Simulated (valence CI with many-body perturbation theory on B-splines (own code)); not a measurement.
Energy levels of At4+

Calculated by valence CI with perturbative core correlation (CI+MBPT): three valence electrons over a frozen Dirac-Fock core [Xe] 4f14 5d10, radial functions for each j: 9 s, 9 p, 8 d, 6 f, 3 g, 1 h, with the one-electron correlation potential Σ1 (screened to all orders), the two-electron term Σ2, the three-electron term Σ3, Breit, model QED; selected single and double excitations, second order for the rest, scaled by the run's own slope (own B-spline code, finite nucleus).

No measured levels were compared; by estimate levels hold to about 250 cm⁻¹ or 0.2 % of their energy and the worst to 1 %, as in measured heavy ions of charge 2 to 7; those with d or f electrons hold less well. The list stops below the first excitations out of the core.

Levels 1 to 18 of 18, with energies above the lowest level, 6s²6p ²P°_1/2. "Leading %" is the weight of the configuration and term that name the level; weights of strongly mixed levels are sums over their largest components and can fall short, so below about 35 % the name and the second component can differ from the true leading terms, or belong to a minority configuration. In the jj column 3d3/2^4 stands for four electrons in 3d with j = 3/2. Lifetimes count E1, E2, E3, M1 and M2 decay at the calculated energies, and are blank where another channel may lead or the interval is too uncertain; long ones can be off by a factor of two.

| No. | Configuration | Term | J | E (cm⁻¹) | Leading % | Lifetime | Leading jj | Second component |
| --- | --- | --- | --- | --- | --- | --- | --- | --- |
| 1 | 6s²6p | ²P° | 1/2 | 0.0 | 99 |  | 6s^2 6p1/2 (99 %) |  |
| 2 | 6s²6p | ²P° | 3/2 | 36237 | 98 | 2.21 ms | 6s^2 6p3/2 (98 %) |  |
| 3 | 6s6p² | ⁴P | 1/2 | 93744 | 79 | 3.11 ns | 6s 6p1/2^2 (85 %) | 16 % 6s6p² ²S |
| 4 | 6s6p² | ⁴P | 3/2 | 117920 | 95 | 32.4 ns | 6s 6p1/2 6p3/2 (97 %) |  |
| 5 | 6s6p² | ⁴P | 5/2 | 127020 | 57 | 8.04 ns | 6s 6p1/2 6p3/2 (89 %) | 38 % 6s6p² ²D |
| 6 | 6s6p² | ²D | 3/2 | 139370 | 70 | 544 ps | 6s 6p1/2 6p3/2 (80 %) | 14 % 6s6p² ²P |
| 7 | 6s6p² | ²P | 1/2 | 148280 | 73 | 96.0 ps | 6s 6p1/2 6p3/2 (82 %) | 13 % 6s6p² ⁴P |
| 8 | 6s6p² | ⁴P | 5/2 | 158100 | 34 | 4.41 ns | 6s 6p3/2^2 (64 %) | 33 % 6s²6d ²D |
| 9 | 6s²6d | ²D | 3/2 | 166480 | 81 | 66.6 ps | 6s^2 6d3/2 (81 %) | 11 % 6s6p² ²P |
| 10 | 6s²7s | ²S | 1/2 | 174470 | 93 | 150 ps | 6s^2 7s (93 %) |  |
| 11 | 6s²6d | ²D | 5/2 | 175770 | 61 | 91.8 ps | 6s^2 6d5/2 (61 %) | 28 % 6s6p² ²D |
| 12 | 6s6p² | ²S | 1/2 | 187320 | 66 | 105 ps | 6s 6p3/2^2 (88 %) | 20 % 6s6p² ²P |
| 13 | 6s6p² | ²P | 3/2 | 188050 | 72 | 73.0 ps | 6s 6p3/2^2 (87 %) | 18 % 6s6p² ²D |
| 14 | 5f6s² | ²F° | 5/2 | 191440 | 97 | 7.02 ns | 5f5/2 6s^2 (97 %) |  |
| 15 | 5f6s² | ²F° | 7/2 | 191790 | 96 | 7.97 ns | 5f7/2 6s^2 (96 %) |  |
| 16 | 6s²7p | ²P° | 1/2 | 209640 | 97 | 967 ps | 6s^2 7p1/2 (97 %) |  |
| 17 | 6s²7p | ²P° | 3/2 | 220550 | 96 | 621 ps | 6s^2 7p3/2 (96 %) |  |
| 18 | 6p³ | ²P° | 3/2 | 239060 | 26 | 353 ps | 6p1/2^2 6p3/2 (69 %) | 26 % 6p³ ²D° |

Names give the largest LS component (configuration and term), which can be under half, so a name can repeat, a term be missing and a line seem to break the LS rules; names also repeat where a configuration has a term twice.

The ionisation energy to 6s² ¹S0 of the next ion comes out as 50.7 eV (NIST: 50.39 eV (semi-empirical), further off than twice its uncertainty). All 18 levels together are meant to be complete up to 242040 cm⁻¹.

Cost: the run behind this took 1.7 min (wall time) on one thread of Arm Neoverse V1. The host was shared, so the time is rough.
